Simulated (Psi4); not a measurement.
The Psi4 input:
```
memory 2 GB

molecule {
1 2
  N     3.09447207    0.54569994    0.08552880
  C     1.97027113    0.34405098    0.09827211
  C     0.58290560    0.10911407   -0.06534538
  C    -0.29752988    1.20037873    0.01070762
  C    -1.64940850    0.93943794    0.12467921
  C    -2.09840019   -0.37517664    0.00812351
  C    -1.22169602   -1.45682642   -0.06125818
  C     0.13389680   -1.21669448   -0.17684443
  H     0.07376209    2.21515404    0.03562928
  H    -2.34191656    1.75993276    0.25167831
  H    -3.15939126   -0.55266667   -0.14507906
  H    -1.58608738   -2.47460941   -0.07689969
  H     0.83209500   -2.03341530   -0.29403714
}

set basis def2-svp
set reference uhf

energy('mp2')
print_variables()
```

**Question.** Give the number of basis functions at the level MP2/def2-SVP run with Psi4 1.11.

**Answer.** 137

**Question.** What is the computed nuclear repulsion energy (MP2/def2-SVP)?

**Answer.** 301.6052 Eh

**Question.** Give the SCF-reference <S^2> at the level MP2/def2-SVP.

**Answer.** 0.965

The <S^2> belongs to the UHF state on which the SCF converged, which isn't shown to be the lowest. The number of basis functions and the nuclear repulsion energy don't depend on that state.
